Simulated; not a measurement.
Ionisation ladder of platinum, from Pt22+ to Pt43+. Each ion is in the ground configuration listed by NIST, and IE = E(next ion) - E(this ion). Calculated with a radial shooting solver on a logarithmic mesh with Libxc functionals: Dirac Kohn-Sham, BLYP, spin-unpolarised, spherical densities, finite nucleus; open shells fill j = l - 1/2 first; Fermi nuclear charge, rms radius 5.427 fm.

[
 {"species": "Pt22+", "configuration": "[Kr] 4d10 4f10", "E (hartree)": "-18244.2192", "IE, Delta-SCF (eV)": "654.60", "-e(HOMO) (eV)": "631.28", "HOMO": "4f7/2", "<r> HOMO (bohr)": "0.453", "IE, NIST (eV)": "660", "kind": "theory", "error (eV)": "-5.4"},
 {"species": "Pt23+", "configuration": "[Kr] 4d10 4f9", "E (hartree)": "-18220.1631", "IE, Delta-SCF (eV)": "702.04", "-e(HOMO) (eV)": "678.12", "HOMO": "4f7/2", "<r> HOMO (bohr)": "0.446", "IE, NIST (eV)": "710", "kind": "theory", "error (eV)": "-8.0"},
 {"species": "Pt24+", "configuration": "[Kr] 4d10 4f8", "E (hartree)": "-18194.3636", "IE, Delta-SCF (eV)": "750.67", "-e(HOMO) (eV)": "726.16", "HOMO": "4f7/2", "<r> HOMO (bohr)": "0.439", "IE, NIST (eV)": "760", "kind": "theory", "error (eV)": "-9.3"},
 {"species": "Pt25+", "configuration": "[Kr] 4d10 4f7", "E (hartree)": "-18166.7770", "IE, Delta-SCF (eV)": "800.46", "-e(HOMO) (eV)": "775.37", "HOMO": "4f7/2", "<r> HOMO (bohr)": "0.432", "IE, NIST (eV)": "820", "kind": "theory", "error (eV)": "-19.5"},
 {"species": "Pt26+", "configuration": "[Kr] 4d10 4f6", "E (hartree)": "-18137.3607", "IE, Delta-SCF (eV)": "856.54", "-e(HOMO) (eV)": "830.72", "HOMO": "4f5/2", "<r> HOMO (bohr)": "0.422", "IE, NIST (eV)": "870", "kind": "theory", "error (eV)": "-13.5"},
 {"species": "Pt27+", "configuration": "[Kr] 4d10 4f5", "E (hartree)": "-18105.8834", "IE, Delta-SCF (eV)": "908.94", "-e(HOMO) (eV)": "882.55", "HOMO": "4f5/2", "<r> HOMO (bohr)": "0.416", "IE, NIST (eV)": "930", "kind": "theory", "error (eV)": "-21.1"},
 {"species": "Pt28+", "configuration": "[Kr] 4d10 4f4", "E (hartree)": "-18072.4805", "IE, Delta-SCF (eV)": "962.46", "-e(HOMO) (eV)": "935.51", "HOMO": "4f5/2", "<r> HOMO (bohr)": "0.410", "IE, NIST (eV)": "980", "kind": "theory", "error (eV)": "-17.5"},
 {"species": "Pt29+", "configuration": "[Kr] 4d10 4f3", "E (hartree)": "-18037.1108", "IE, Delta-SCF (eV)": "1017.1", "-e(HOMO) (eV)": "989.59", "HOMO": "4f5/2", "<r> HOMO (bohr)": "0.405", "IE, NIST (eV)": "1040", "kind": "theory", "error (eV)": "-22.9"},
 {"species": "Pt30+", "configuration": "[Kr] 4d10 4f2", "E (hartree)": "-17999.7337", "IE, Delta-SCF (eV)": "1072.8", "-e(HOMO) (eV)": "1044.8", "HOMO": "4f5/2", "<r> HOMO (bohr)": "0.399", "IE, NIST (eV)": "1090", "kind": "theory", "error (eV)": "-17.2"},
 {"species": "Pt31+", "configuration": "[Kr] 4d10 4f1", "E (hartree)": "-17960.3092", "IE, Delta-SCF (eV)": "1129.6", "-e(HOMO) (eV)": "1101.0", "HOMO": "4f5/2", "<r> HOMO (bohr)": "0.394", "IE, NIST (eV)": "1140", "kind": "theory", "error (eV)": "-10.4"},
 {"species": "Pt32+", "configuration": "[Kr] 4d10", "E (hartree)": "-17918.7979", "IE, Delta-SCF (eV)": "1402.5", "-e(HOMO) (eV)": "1375.3", "HOMO": "4d5/2", "<r> HOMO (bohr)": "0.414", "IE, NIST (eV)": "1402", "kind": "theory", "error (eV)": "+0.5"},
 {"species": "Pt33+", "configuration": "[Kr] 4d9", "E (hartree)": "-17867.2577", "IE, Delta-SCF (eV)": "1457.2", "-e(HOMO) (eV)": "1429.7", "HOMO": "4d5/2", "<r> HOMO (bohr)": "0.411", "IE, NIST (eV)": "1454", "kind": "theory", "error (eV)": "+3.2"},
 {"species": "Pt34+", "configuration": "[Kr] 4d8", "E (hartree)": "-17813.7060", "IE, Delta-SCF (eV)": "1512.6", "-e(HOMO) (eV)": "1484.8", "HOMO": "4d5/2", "<r> HOMO (bohr)": "0.408", "IE, NIST (eV)": "1509", "kind": "theory", "error (eV)": "+3.6"},
 {"species": "Pt35+", "configuration": "[Kr] 4d7", "E (hartree)": "-17758.1207", "IE, Delta-SCF (eV)": "1568.5", "-e(HOMO) (eV)": "1540.4", "HOMO": "4d5/2", "<r> HOMO (bohr)": "0.405", "IE, NIST (eV)": "1567", "kind": "theory", "error (eV)": "+1.5"},
 {"species": "Pt36+", "configuration": "[Kr] 4d6", "E (hartree)": "-17700.4802", "IE, Delta-SCF (eV)": "1625.0", "-e(HOMO) (eV)": "1596.6", "HOMO": "4d5/2", "<r> HOMO (bohr)": "0.402", "IE, NIST (eV)": "1624", "kind": "theory", "error (eV)": "+1.0"},
 {"species": "Pt37+", "configuration": "[Kr] 4d5", "E (hartree)": "-17640.7629", "IE, Delta-SCF (eV)": "1682.1", "-e(HOMO) (eV)": "1653.4", "HOMO": "4d5/2", "<r> HOMO (bohr)": "0.399", "IE, NIST (eV)": "1680", "kind": "theory", "error (eV)": "+2.1"},
 {"species": "Pt38+", "configuration": "[Kr] 4d4", "E (hartree)": "-17578.9477", "IE, Delta-SCF (eV)": "1765.3", "-e(HOMO) (eV)": "1735.9", "HOMO": "4d3/2", "<r> HOMO (bohr)": "0.390", "IE, NIST (eV)": "1763", "kind": "theory", "error (eV)": "+2.3"},
 {"species": "Pt39+", "configuration": "[Kr] 4d3", "E (hartree)": "-17514.0733", "IE, Delta-SCF (eV)": "1824.4", "-e(HOMO) (eV)": "1794.8", "HOMO": "4d3/2", "<r> HOMO (bohr)": "0.387", "IE, NIST (eV)": "1821", "kind": "theory", "error (eV)": "+3.4"},
 {"species": "Pt40+", "configuration": "[Kr] 4d2", "E (hartree)": "-17447.0263", "IE, Delta-SCF (eV)": "1884.1", "-e(HOMO) (eV)": "1854.2", "HOMO": "4d3/2", "<r> HOMO (bohr)": "0.384", "IE, NIST (eV)": "1883", "kind": "theory", "error (eV)": "+1.1"},
 {"species": "Pt41+", "configuration": "[Kr] 4d1", "E (hartree)": "-17377.7861", "IE, Delta-SCF (eV)": "1944.3", "-e(HOMO) (eV)": "1914.1", "HOMO": "4d3/2", "<r> HOMO (bohr)": "0.381", "IE, NIST (eV)": "1941", "kind": "theory", "error (eV)": "+3.3"},
 {"species": "Pt42+", "configuration": "[Kr]", "E (hartree)": "-17306.3326", "IE, Delta-SCF (eV)": "2175.1", "-e(HOMO) (eV)": "2145.7", "HOMO": "4p3/2", "<r> HOMO (bohr)": "0.391", "IE, NIST (eV)": "2171", "kind": "theory", "error (eV)": "+4.1"},
 {"species": "Pt43+", "configuration": "[Ar] 3d10 4s2 4p5", "E (hartree)": "-17226.3984", "IE, Delta-SCF (eV)": "2234.2", "-e(HOMO) (eV)": "2204.6", "HOMO": "4p3/2", "<r> HOMO (bohr)": "0.389", "IE, NIST (eV)": "2228", "kind": "theory", "error (eV)": "+6.2"}
]

Reference values: NIST Atomic Spectra Database (exp. = measured, semi-emp. = semi-empirical, theory = theoretical value adopted there). The ionisation energy per charge of the ion left behind rises most, in proportion, at Pt32+ ([Kr] 4d10), from 35.299 to 42.499 eV. Spin polarisation and multiplet splitting are left out, so open shells lie too high by an amount that depends on their filling.

Beside tabulated values, note that spin-unpolarised runs miss the spin-polarisation part of the exchange energy of open shells.

Run times: 23 timed runs behind this took 0.08 to 0.11 s of wall time each (median 0.1 s), on one thread (processor not recorded).
